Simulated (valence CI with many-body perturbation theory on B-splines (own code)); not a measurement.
Rn LXXIII: electric-dipole lines

Level of theory: valence CI with perturbative core correlation (CI+MBPT): four valence electrons over a frozen Dirac-Fock core [Ne], a basis of 11 s, 11 p, 9 d, 7 f, 5 g, 2 h, 1 i functions for each j, with the one-electron correlation potential Σ1 (screened to all orders), the two-electron term Σ2, the three-electron term Σ3, Breit, model QED; selected single and double excitations, second order for the rest (own B-spline code, finite nucleus).

No measured spectrum was set against this ion. As an estimate, large intervals hold to a few tenths of a per cent, small ones and those within an open d or f shell to about a per cent.

Lines 101 to 150 of 259 in falling wavelength, among levels below 166.44 Ry, chosen from the strongest by gf and those to the six lowest levels. Wavelengths and rates use the calculated energies. Electric multipoles are in the length gauge, E1 and E2 with the static RPA response of the core. Weak lines are less certain than strong ones. Lines between different terms over intervals too small for the method are left out, as are lines whose strength nearly cancels. The highest levels of a list are the least certain.

Levels are named by their leading jj configuration (3d3/2^4 stands for four electrons in 3d with j = 3/2), which in mixed levels can hold well under half, so a name can repeat and another be missing. Letters in brackets count levels of one name in rising energy.

| λ vac (nm) | Upper | Lower | A (s⁻¹) | log gf | Branch % |
| --- | --- | --- | --- | --- | --- |
| 2.677 | (3s^2 3p3/2 3d5/2) J=3 | (3s^2 3p3/2^2) J=2 | 1.21e+12 | -0.04 | 99.7 |
| 2.656 | (3s 3p1/2 3p3/2 3d5/2) J=4 [c] | (3s 3p1/2 3p3/2^2) J=3 | 4.84e+11 | -0.34 | 11.6 |
| 2.642 | (3s 3p1/2 3p3/2 3d5/2) J=3 [b] | (3s 3p1/2 3p3/2^2) J=2 [a] | 1.47e+11 | -0.97 | 9.3 |
| 2.635 | (3s 3p1/2^2 3d5/2) J=2 | (3s 3p1/2^2 3p3/2) J=2 | 9.56e+10 | -1.30 | 16.1 |
| 2.602 | (3s^2 3p3/2 3d5/2) J=1 | (3s^2 3p3/2^2) J=2 | 1.06e+11 | -1.49 | 11.9 |
| 2.554 | (3s^2 3p3/2^2) J=2 | (3s^2 3p1/2 3d3/2) J=2 | 5.05e+08 | -3.61 | 4.1 |
| 2.551 | (3s 3p1/2 3p3/2 3d5/2) J=3 [d] | (3s 3p1/2 3p3/2^2) J=3 | 7.01e+10 | -1.32 | 1.1 |
| 2.546 | (3s 3p1/2 3p3/2 3d5/2) J=3 [c] | (3s 3p1/2 3p3/2^2) J=2 [a] | 1.83e+11 | -0.90 | 2.8 |
| 2.463 | (3s^2 3p3/2^2) J=2 | (3s 3p1/2^2 3p3/2) J=1 | 5.77e+09 | -2.58 | 47.0 |
| 2.348 | (3s^2 3p3/2^2) J=0 | (3s 3p1/2^2 3p3/2) J=1 | 4.34e+09 | -3.45 | 49.6 |
| 2.321 | (3s^2 3p3/2^2) J=2 | (3s 3p1/2^2 3p3/2) J=2 | 1.57e+09 | -3.20 | 12.8 |
| 1.347 | (3s 3p1/2 3p3/2 3d3/2) J=2 [a] | (3s^2 3p1/2 3d3/2) J=2 | 1.00e+11 | -1.87 | 14.4 |
| 1.340 | (3s 3p1/2 3p3/2^2) J=2 [a] | (3s^2 3p1/2 3p3/2) J=2 | 4.29e+10 | -2.24 | 2.3 |
| 1.337 | (3s 3p1/2 3p3/2 3d5/2) J=2 [a] | (3s^2 3p1/2 3d5/2) J=2 | 9.14e+11 | -0.91 | 59.1 |
| 1.333 | (3s 3p1/2 3p3/2 3d3/2) J=1 [a] | (3s^2 3p1/2 3d3/2) J=2 | 8.20e+10 | -2.18 | 34.0 |
| 1.325 | (3s 3p1/2 3p3/2^2) J=2 [a] | (3s^2 3p1/2 3p3/2) J=1 | 1.85e+12 | -0.61 | 97.4 |
| 1.323 | (3s 3p1/2 3p3/2 3d3/2) J=3 [a] | (3s^2 3p1/2 3d3/2) J=2 | 8.13e+10 | -1.83 | 30.5 |
| 1.323 | (3s 3p1/2 3p3/2 3d3/2) J=2 [c] | (3s^2 3p1/2 3d3/2) J=1 | 3.20e+11 | -1.38 | 2.3 |
| 1.321 | (3s 3p1/2 3p3/2 3d3/2) J=2 [a] | (3s 3p1/2^2 3p3/2) J=1 | 4.73e+11 | -1.21 | 68.0 |
| 1.312 | (3s 3p1/2 3p3/2 3d3/2) J=0 [a] | (3s 3p1/2^2 3p3/2) J=1 | 1.45e+11 | -2.43 | 94.4 |
| 1.308 | (3s 3p1/2 3p3/2 3d3/2) J=1 [a] | (3s 3p1/2^2 3p3/2) J=1 | 1.86e+07 | -5.84 | 0.0 |
| 1.307 | (3s 3p1/2 3p3/2^2) J=3 | (3s^2 3p1/2 3p3/2) J=2 | 1.32e+12 | -0.63 | 98.1 |
| 1.306 | (3p1/2^2 3p3/2^2) J=2 | (3s^2 3p1/2 3d3/2) J=2 | 1.84e+11 | -1.63 | 4.6 |
| 1.306 | (3s 3p1/2 3p3/2 3d5/2) J=3 [b] | (3s^2 3p1/2 3d5/2) J=3 | 9.56e+11 | -0.77 | 60.4 |
| 1.300 | (3s 3p1/2 3p3/2 3d5/2) J=4 [b] | (3s^2 3p1/2 3d5/2) J=3 | 5.07e+11 | -0.94 | 53.7 |
| 1.296 | (3p1/2^2 3p3/2 3d3/2) J=2 | (3s 3p1/2^2 3d3/2) J=2 | 5.16e+11 | -1.19 | 70.4 |
| 1.294 | (3s 3p1/2 3p3/2 3d5/2) J=2 [b] | (3s^2 3p1/2 3d5/2) J=3 | 1.15e+12 | -0.84 | 42.5 |
| 1.282 | (3s 3p1/2 3p3/2 3d5/2) J=3 [c] | (3s^2 3p1/2 3d5/2) J=3 | 2.86e+11 | -1.31 | 4.4 |
| 1.282 | (3p1/2^2 3p3/2^2) J=2 | (3s 3p1/2^2 3p3/2) J=1 | 2.50e+12 | -0.51 | 62.2 |
| 1.280 | (3s 3p1/2 3p3/2 3d3/2) J=2 [a] | (3s 3p1/2^2 3p3/2) J=2 | 8.10e+10 | -2.00 | 11.6 |
| 1.279 | (3s 3p1/2 3p3/2 3d3/2) J=2 [d] | (3s^2 3p1/2 3d3/2) J=1 | 5.83e+12 | -0.15 | 33.4 |
| 1.279 | (3s 3p1/2 3p3/2 3d5/2) J=3 [c] | (3s^2 3p1/2 3d5/2) J=2 | 5.72e+12 | -0.01 | 87.6 |
| 1.278 | (3s 3p1/2 3p3/2 3d5/2) J=4 [c] | (3s^2 3p1/2 3d5/2) J=3 | 3.61e+12 | -0.10 | 86.9 |
| 1.277 | (3s 3p1/2 3p3/2 3d3/2) J=1 [d] | (3s^2 3p1/2 3d3/2) J=1 | 2.18e+12 | -0.80 | 11.3 |
| 1.276 | (3s 3p1/2 3p3/2^2) J=0 | (3s^2 3p1/2 3p3/2) J=1 | 2.29e+12 | -1.25 | 99.9 |
| 1.273 | (3s 3p1/2 3p3/2 3d3/2) J=2 [b] | (3s^2 3p1/2 3d3/2) J=2 | 3.12e+12 | -0.42 | 67.8 |
| 1.271 | (3s 3p1/2 3p3/2 3d3/2) J=0 [b] | (3s^2 3p1/2 3d3/2) J=1 | 4.20e+12 | -0.99 | 28.2 |
| 1.271 | (3s 3p1/2 3p3/2 3d5/2) J=1 [b] | (3s^2 3p1/2 3d5/2) J=2 | 2.04e+12 | -0.83 | 72.3 |
| 1.269 | (3s 3p1/2 3p3/2^2) J=2 [b] | (3s^2 3p1/2 3p3/2) J=2 | 4.35e+12 | -0.28 | 94.8 |
| 1.267 | (3s 3p1/2 3p3/2 3d3/2) J=1 [a] | (3s 3p1/2^2 3p3/2) J=2 | 1.31e+11 | -2.03 | 54.2 |
| 1.266 | (3s 3p1/2 3p3/2^2) J=1 [a] | (3s^2 3p1/2 3p3/2) J=2 | 1.89e+10 | -2.87 | 0.5 |
| 1.265 | (3s 3p1/2^2 3p3/2) J=1 | (3s^2 3p1/2^2) J=0 | 2.27e+12 | -0.79 | 96.3 |
| 1.263 | (3p1/2^2 3p3/2 3d3/2) J=3 | (3s 3p1/2^2 3d3/2) J=2 | 2.52e+12 | -0.37 | 90.7 |
| 1.261 | (3p1/2^2 3p3/2 3d3/2) J=1 | (3s 3p1/2^2 3d3/2) J=2 | 1.08e+12 | -1.11 | 32.5 |
| 1.260 | (3s 3p1/2 3p3/2 3d3/2) J=3 [b] | (3s^2 3p1/2 3d3/2) J=2 | 1.32e+12 | -0.66 | 15.4 |
| 1.260 | (3p1/2^2 3p3/2 3d3/2) J=0 | (3s 3p1/2^2 3d3/2) J=1 | 1.75e+12 | -1.38 | 91.3 |
| 1.259 | (3p1/2^2 3p3/2^2) J=0 | (3s 3p1/2^2 3p3/2) J=1 | 4.63e+12 | -0.96 | 96.5 |
| 1.258 | (3s 3p1/2 3p3/2 3d3/2) J=3 [a] | (3s 3p1/2^2 3p3/2) J=2 | 1.53e+11 | -1.60 | 57.4 |
| 1.255 | (3s 3p1/2 3p3/2^2) J=2 [b] | (3s^2 3p1/2 3p3/2) J=1 | 1.94e+11 | -1.64 | 4.2 |
| 1.253 | (3s 3p1/2 3p3/2 3d3/2) J=1 [b] | (3s^2 3p1/2 3d3/2) J=2 | 9.33e+11 | -1.18 | 10.2 |

The calculation behind this needed 3.4 min of wall time on one thread of Arm Neoverse V1. The host was shared, so the time is rough.
